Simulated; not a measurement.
Reactions of CH9BOSi2, SMILES `BCO[SiH2][SiH3]`.

Calculated with an electronic-structure code (gas phase, PBE0-D4/def2-TZVP geometries, no zero-point term in ΔE). CCSD(T)/CBS adds triple-zeta CCSD(T) − MP2 to the extrapolated MP2 energy (def2 sets, frozen cores). This one scheme is used for every species, atoms too. For atomizations the MP2-based limit and the directly extrapolated one differ by several kJ/mol either way, and by 10 to 25 for some Ge, Se and Sn compounds, so smaller differences from it don't rank the levels. DFT in def2-TZVPP. No spin–orbit coupling; open shells (•) take unrestricted orbitals. Spin–orbit coupling would lower the free atoms: a little for B, C, O, Si. Bonds to Br are less sure, by a few kJ/mol each and by 10 to 20 or more in all where they break to atoms, as the def2 sets lack core-valence functions. Scalar relativity is left out up to krypton. Each species was taken in one conformer, which may not be the lowest. Close contacts that the SMILES don't draw, and that count in the energies: O···B 1.68 Å in `BCO`; Br···B 2.32 Å in `BCBr`.

```json
{"reaction": "`BCO[SiH2][SiH3]` + `O[SiH2]S` → `O[SiH2]S[SiH2][SiH3]` + `BCO`", "PBE0-D4 (eV)": "0.06", "B2PLYP (eV)": "0.28"}
{"reaction": "`BCO[SiH2][SiH3]` + `C=C(O)Cl` → `C=C(Cl)O[SiH3]` + `BCO[SiH3]`", "PBE0-D4 (eV)": "-0.76", "B2PLYP (eV)": "-1.00"}
{"reaction": "`BCO[SiH2][SiH3]` + `CC#CC` → `CC#CC[SiH3]` + `BCO[SiH3]`", "PBE0-D4 (eV)": "0.10", "B2PLYP (eV)": "-0.02"}
{"reaction": "`BCO[SiH2][SiH3]` + HBr → `BCBr` + `O[SiH2][SiH3]`", "PBE0-D4 (eV)": "-0.59", "B2PLYP (eV)": "-0.57"}
{"reaction": "`BCO[SiH2][SiH3]` + `[OH][Al]([OH])[OH]` → `[OH][Al]([OH])[O][SiH3]` + `BCO[SiH3]`", "PBE0-D4 (eV)": "-0.97", "B2PLYP (eV)": "-1.23"}
{"reaction": "`BCO[SiH2][SiH3]` → B• + C• + 9 H• + O• + 2 Si•", "PBE0-D4 (eV)": "48.44", "B2PLYP (eV)": "48.17"}
{"reaction": "`BCO[SiH2][SiH3]` + H₂O → `OCO[SiH2][SiH3]` + BH₃", "PBE0-D4 (eV)": "0.66", "B2PLYP (eV)": "0.60"}
{"reaction": "`BCO[SiH2][SiH3]` + `CC(C)F` → `CC(F)C[SiH3]` + `BCO[SiH3]`", "PBE0-D4 (eV)": "0.16", "B2PLYP (eV)": "0.05"}
{"reaction": "`BCO[SiH2][SiH3]` + `C=CCN[SiH3]` → `BN([SiH3])CC=C` + `CO[SiH2][SiH3]`", "PBE0-D4 (eV)": "-1.49", "B2PLYP (eV)": "-1.53"}
{"reaction": "`BCO[SiH2][SiH3]` + `CB(N)N` → `BNB(C)N` + `CO[SiH2][SiH3]`", "PBE0-D4 (eV)": "-1.36", "B2PLYP (eV)": "-1.42"}
```

Problem. Give the CCSD(T)/CBS values in the same order. (An estimate is asked.)

Solution. The calculation gave: 0.17, -0.96, -0.01, -0.62, -1.16, 48.68, 0.67, 0.05, -1.55, -1.40 eV.

Largest T1 diagnostic: 0.014, for B•.

Wall-clock times of runs on species here (2 to 16 atoms): PBE0-D4/def2-TZVPP single point (24 runs), 0.2 to 6.5 s each on 2 to 4 threads; PBE0-D4/def2-TZVP relaxation (24 runs), 0.8 to 79 s each on 2 to 4 threads, plus one NVIDIA H100 GPU for one of the runs; CCSD(T)/def2-TZVPP single point (24 runs), 0.3 s to 17 min each on 2 to 4 threads, plus one NVIDIA H100 GPU for 3 of the runs; PBE0-D4/def2-TZVP vibrational analysis (21 runs), 0.8 s to 4.2 min each on 2 to 4 threads. They ran on various AMD EPYC, Arm Neoverse and Intel Xeon processors (where recorded). Some hosts and some GPUs were shared, and the program was a development build.
